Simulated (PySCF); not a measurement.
Compound: C8H11PS.
Numbering: `[CH3:1][c:2]1[cH:3][cH:4][cH:5][c:6]([P@@H:7]([CH3:8])=[S:9])[cH:10]1`

NICS is the negative of the GIAO shielding at a point without a nucleus: at the ring centre (0) and 1 Å above and below it (1); zz is the component along the ring normal. Level: GIAO PBE0/pcSseg-1 (PySCF, non-relativistic, gas phase) on the GFN2-xTB geometry, one conformer.

Ring bond lengths (Å), with Mayer bond orders in brackets: C2–C3 1.390 (1.41), C3–C4 1.386 (1.44), C4–C5 1.381 (1.46), C5–C6 1.390 (1.37), C6–C10 1.385 (1.43), C10–C2 1.389 (1.39).

Task: What do the NICS probes read (ppm)?

Result: 
```
              ring                                              type  NICS(0)  NICS(1), two faces  NICS(1)zz, two faces  rms pucker (Å)  centre to ring atoms, mean (Å)
C2–C3–C4–C5–C6–C10  6-membered carbocycle; formal bonds all aromatic     -8.4       -11.4 / -11.4         -27.4 / -27.8            0.00                            1.39
```

Task: What can be read from them?

Result: 
- C2–C3–C4–C5–C6–C10: mean NICS(1)zz -27.6 ppm, shielded. For a flat ring without four-coordinate atoms the NICS criterion counts such a value as aromatic.

Task: And the bond-length index? HOMA = 1 − mean of α(R − Ropt)² over the ring bonds, with Krygowski's 1993 parameters (CC: Ropt 1.388 Å, α 257.7 Å⁻²).

Result: 
- C2–C3–C4–C5–C6–C10: HOMA 1.00 = 1 − EN − GEO, with mean bond length 1.387 Å, EN = α(Ropt − mean)² = 0.000 and GEO = α × variance = 0.002. The geometric and the magnetic index point the same way.

Task: What field does 14.1 T along the ring normal induce along that normal at the first NICS(1) probe listed for ring C2–C3–C4–C5–C6–C10, 1 Å off the ring?

Result: NICSzz × B0 = -27.4 ppm × 14.1 T = -386 μT, against the applied field.

Task: What are the shieldings of the ring atoms and their hydrogens in the same run (means over atoms taken as equivalent)?

Result: 
```tsv
atoms	environment	σ isotropic (ppm)
C2	substituted aromatic carbon	41.4
C3	aromatic CH carbon	49.3
C4	aromatic CH carbon	53.9
C5	aromatic CH carbon	56.6
C6	substituted aromatic carbon	49.1
C10	aromatic CH carbon	47.6
H on C3	aromatic hydrogen	24.12
H on C4	aromatic hydrogen	24.14
H on C5	aromatic hydrogen	24.36
H on C10	aromatic hydrogen	23.28
```

The values belong to the conformer `[CH3:1][c:2]1[cH:3][cH:4][cH:5][c:6]([P@@H:7]([CH3:8])=[S:9])[cH:10]1`: C5–C6–P7–C8 67°.

The PBE0/pcSseg-1 NMR shielding run behind this (21 atoms in its input) needed 88 s (wall time) on one thread (processor not recorded).
